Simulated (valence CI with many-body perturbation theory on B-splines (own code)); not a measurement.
Results of a calculation; reference values are marked as such.
# Ra65+: what each term of the Hamiltonian does

Level of theory: configuration interaction combined with many-body perturbation theory (CI+MBPT): five valence electrons over a frozen Dirac-Fock core [Ar], radial functions for each j: 7 s, 7 p, 8 d, 6 f, 4 g, 1 h, with the one-electron correlation potential Σ1, the two-electron term Σ2, the three-electron term Σ3, Breit, model QED; selected CI, second order for the rest (own B-spline code, finite nucleus).

No measured spectrum was set against this ion. As an estimate, large intervals hold to a few tenths of a per cent, small ones and those within an open d or f shell to about a per cent. The list stops below the first excitations out of the core. Only levels of the ground parity were solved; by the run's estimate the other parity begins above the list, which can be wrong where configurations are misplaced.

Each rung adds one term. CI alone is the Dirac-Coulomb CI over the frozen core; QED comes last and gives the full result, which names the levels. Energies are above (3d3/2^4 3d5/2) J=5/2 on the same rung, in cm⁻¹.

Levels are named by their leading jj configuration (3d3/2^4 stands for four electrons in 3d with j = 3/2), which in mixed levels can hold well under half, so a name can repeat and another be missing. Letters in brackets count levels of one name in rising energy.

```csv
Level,CI alone,Σ1,Σ2,Σ3,Breit,QED,Full
(3d3/2^3 3d5/2^2) J=5/2 [a],1186270,+3321,+8020,+1725,-24638,+3311,1178010
(3d3/2^3 3d5/2^2) J=7/2 [a],1307470,+3342,+6292,+1260,-35520,+3295,1286140
(3d3/2^3 3d5/2^2) J=11/2,1332610,+3351,+9621,-184,-57697,+3296,1291000
(3d3/2^3 3d5/2^2) J=3/2 [a],1322460,+3353,+4091,+437,-21774,+3295,1311860
(3d3/2^3 3d5/2^2) J=9/2,1387340,+3379,+6234,+796,-44717,+3309,1356340
(3d3/2^3 3d5/2^2) J=5/2 [b],1425590,+3401,+2255,+1833,-34907,+3318,1401490
(3d3/2^3 3d5/2^2) J=7/2 [b],1468610,+3404,+2745,-7,-36026,+3305,1442030
(3d3/2^3 3d5/2^2) J=1/2,1472840,+3460,+345,+1476,-25209,+3360,1456280
(3d3/2^3 3d5/2^2) J=3/2 [b],1653930,+3520,-1940,+1000,-19286,+3362,1640590
(3d3/2^2 3d5/2^3) J=5/2,2472950,+6641,+13200,+1874,-48758,+6594,2452500
(3d3/2^2 3d5/2^3) J=11/2,2589230,+6689,+15683,+680,-81885,+6607,2537010
(3d3/2^2 3d5/2^3) J=7/2,2575520,+6685,+11864,+1778,-60709,+6609,2541740
```

The middle columns are the shifts that each term adds.

**Question.** How does the ionisation energy move along the ladder, and which term matters most?

**Answer.** CI alone 7373.7, + Σ1 7376.0, + Σ2 7387.3, + Σ3 7387.6, + Breit 7383.4, + QED 7383.4 eV. The largest step is Σ2, 11.3 eV. NIST lists 7380 ± 30 eV (theoretical).

The run behind this needed 1.7 min of wall time on one thread of Intel Xeon 6975P-C (Granite Rapids). The host was shared with other jobs.
